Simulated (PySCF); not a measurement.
Species: C7H9P.
SMILES with atom numbers: `[CH2:1]=[CH:2][CH:3]1[CH:4]=[CH:5][PH:6][CH:7]=[CH:8]1`

Cartesian coordinates in Å at the GFN2-xTB level; atoms count from 1:
```
atom  x, y, z in Å
C1     2.6030   -0.8808    0.1738
C2     1.3577   -0.5474    0.4486
C3     0.4087    0.0966   -0.5290
C4    -0.0147    1.4302    0.0274
C5    -0.9486    1.5579    0.9596
P6    -1.7935    0.1215    1.6737
C7    -1.7777   -0.8739    0.1583
C8    -0.7786   -0.8118   -0.7108
H9     3.2446   -1.3392    0.9071
H10    3.0364   -0.7090   -0.7985
H11    0.9277   -0.7229    1.4280
H12    0.9173    0.2383   -1.4866
H13    0.4978    2.2950   -0.3706
H14   -1.2143    2.5227    1.3698
H15   -3.0953    0.6218    1.5046
H16   -2.6056   -1.5572    0.0258
H17   -0.7718   -1.4302   -1.5978
```

Probes without a nucleus sit at each ring's centroid and 1 Å off its mean plane on both sides; NICS is minus the shielding there, NICSzz its component along the normal. Level: GIAO PBE0/pcSseg-1 (PySCF, non-relativistic, gas phase) on the GFN2-xTB geometry, one conformer.

Ring bond lengths (Å), with Mayer bond orders in brackets: C3–C4 1.506 (1.01), C4–C5 1.326 (1.87), C5–P6 1.813 (0.98), P6–C7 1.813 (0.98), C7–C8 1.326 (1.87), C8–C3 1.506 (1.01).

Task: Give the NICS values of each ring in ppm.

Result: 
```tsv
ring	type	NICS(0)	NICS(1), two faces	NICS(1)zz, two faces	rms pucker (Å)	centre to ring atoms, mean (Å)
C3–C4–C5–P6–C7–C8	6-membered ring with P; formal bonds 2 double, 4 single	-2.3	-4.8 / -2.0	-6.8 / -4.7	0.24	1.51
```

Task: What do they say, and how far can they be read as aromaticity?

Result: 
- C3–C4–C5–P6–C7–C8: mean NICS(1)zz -5.7 ppm, shielded. C3 has four or more neighbours, so the value isn't read as a sign of a π ring current.

Task: What is the mean of the two in-plane components of NICS at the first NICS(1) probe listed for ring C3–C4–C5–P6–C7–C8, 1 Å off the ring?

Result: The isotropic value is a third of the trace: (3 × -4.8 − (-6.8))/2 = -3.8 ppm.

Rough CPU time on one thread of a shared machine: about 80 s. This is the whole shielding run at PBE0/pcSseg-1, SCF included.

Timing: the PBE0/pcSseg-1 NMR shielding run behind this (17 atoms in its input) took 80 s (wall time) on one thread (processor not recorded).
